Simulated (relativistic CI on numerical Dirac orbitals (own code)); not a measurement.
## Hyperfine structure of Th20+, mass number 229

Calculated at this level of theory: Dirac-Coulomb-Breit CI, KLI orbitals optimised for each configuration, model QED (radiative potential, 1s self-energy scaled to tabulated hydrogen-like ionisation energies), unscaled Slater integrals (own radial code, finite nucleus).

CI space (outside the closed core [Kr] 4d10 4f14): 5s²5p⁶5d², 5s²5p⁶5d5f, 5s²5p⁵5d³, 5s²5p⁶5d6s, 5s²5p⁶5d5g, 5s5p⁶5d³, 5s²5p⁵5d²5f, 5s²5p⁶5d6p, 5s²5p⁶5f6s, 5s²5p⁶6s6p, 5s²5p⁶5f², 5s²5p⁵5f³, 5s²5p⁶6s², 5s²5p⁵5f6s², 5s²5p⁶5f6p, 5s²5p⁵5f²6p. Double excitations out of closed p, d and f shells are left out; levels of such configurations are missing from the list, as are those of other unlisted configurations, and high levels can miss mixing partners.

Nuclear spin I = 5/2, μ = 0.46 μN, Q = 3.11 b (tables of Stone and Pyykkö). The electronic factors are computed for point nuclear moments, without core polarisation or the Bohr-Weisskopf and QED corrections.

```
        Level  E (cm⁻¹)  A (MHz)  B (MHz)
5s²5p⁶5d² ³F2       0.0     2040     2450
5s²5p⁶5d² ³F3   66428.8     1138     8880
5s²5p⁶5d² ¹G4   88885.7     1197    44000
5s²5p⁶5d² ³P1   89535.4   -141.8    10300
5s²5p⁶5d² ³F4  148017.8    817.8    30800
```

Levels with J = 0, under 50 % of one LS term, or S terms without an open s electron are left out. Small factors come from cancelling terms and can be off by tens of per cent or more.

At this charge energies of transitions that change n are usually good to better than 1 %, and those within a shell (Δn = 0) to a few per cent. Terms inside the open d or f shell come out 10 to 20 % too wide with unscaled integrals.

Give the hyperfine levels of 5s²5p⁶5d² ³F2 relative to its centre of gravity.

With K = F(F + 1) − I(I + 1) − J(J + 1), E = AK/2 + B[¾K(K + 1) − I(I + 1)J(J + 1)]/[2I(2I − 1)J(2J − 1)]: F = 1/2: -12570, F = 3/2: -10610, F = 5/2: -6734, F = 7/2: -21.91, F = 9/2: 10810 MHz.

LS names give the leading component of a level, which can be under half, so a name can repeat, a term be missing and a line seem to break the LS rules.

The run behind this took 1.6 s of wall time on one thread of Arm Neoverse V2. The host was shared with other jobs.
